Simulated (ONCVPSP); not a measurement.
**What one change does to a pseudopotential (thorium, ONCV)**

- Element: Th (Z = 90)
- Generator: ONCVPSP 4.0.1
- Type: optimised norm-conserving Vanderbilt (ONCV)
- Functional: Wu-Cohen
- Relativity: scalar-relativistic
- Frozen core: [Xe] 4f14 5d10
- Valence charge: 12
- Reference configuration: 6s2 6p6 6d2 7s1.5 7p0.5
- Partial waves: 6s+7s: rc 2.70 bohr, ncon 4, nbas 7, qcut 3.5 1/bohr, 2 projectors; 6p+7p: rc 3.50 bohr, ncon 3, nbas 7, qcut 3.3 1/bohr, 2 projectors; 6d: rc 3.05 bohr, ncon 4, nbas 7, qcut 3.3 1/bohr, 2 projectors, debl 2.6 Ha; f scattering state at 0.26 Ha: rc 3.60 bohr, ncon 4, nbas 8, qcut 3.1 1/bohr, 1 projector
- Local potential: polynomial inside 2.40 bohr (lpopt 3, dvloc0 -1 Ha)
- Core correction: polynomial model core, fcfact 0.5

In the f channel the program set the typed energies aside and used -0.164 Ha.

Change: core correction polynomial model core, fcfact 1.22.

Cutoffs: the cutoffs (Ha) at which the residual kinetic energy of the hardest occupied pseudo-wave falls to 1 and 0.1 mHa per electron; they do not see the model core or the augmentation charge, which bear on the density cutoff. Errors are all-electron minus pseudo energies relative to the spin-unpolarised reference configuration.

What does the change do?

The potential gets neither clearly harder nor softer (5.4 Ha and 15 Ha → 5.4 Ha and 15 Ha); the errors of the 4 common tests hardly move; neither file shows a bound ghost. A model core, the more so a compact one, raises the density cutoff, which this test does not measure.

```csv
quantity,base,changed
"cutoff, loose",5.4 Ha,5.4 Ha
"cutoff, tight",15 Ha,15 Ha
bound ghosts,none,none
GHOST(+) flags under 300 eV,none,none
"error for 6s2 6p6 6d2 7s2 7p0, meV [ΔE -1.65 eV]",-0.2,-0.3
"error for 6s2 6p6 6d2 7s1 7p0, meV [ΔE 5.29 eV]",-2.8,-2.9
"error for 6s2 6p6 6d2 7s0 7p0, meV [ΔE 17.47 eV]",-16,-16
"error for 6s2 6p6 6d1 7s2 7p1, meV [ΔE 0.67 eV]",-5.2,-5.3
s: phases at 2.73 bohr within 0.05 rad from the reference energy up to (Ha; the scan ends near 5),2.1,2.1
p: phases at 3.56 bohr within 0.05 rad from the reference energy up to (Ha; the scan ends near 5),2.0,2.0
d: phases at 3.10 bohr within 0.05 rad from the reference energy up to (Ha; the scan ends near 5),4.3,4.3
f: phases at 3.64 bohr within 0.05 rad from the reference energy up to (Ha; the scan ends near 5),-0.0,-0.0
"rms error of d²Exc/dni dnj with the model core, mHa",1.19,1.41
```

Base: The cutoffs count occupied waves only; projector 1 of the f channel, the hardest unoccupied one, needs 21 Ha at the loose tolerance. Changed file: The cutoffs count occupied waves only; projector 1 of the f channel, the hardest unoccupied one, needs 21 Ha at the loose tolerance.

Cost: two timed runs behind this took 4.9 s of wall time each, on one thread (processor not recorded).
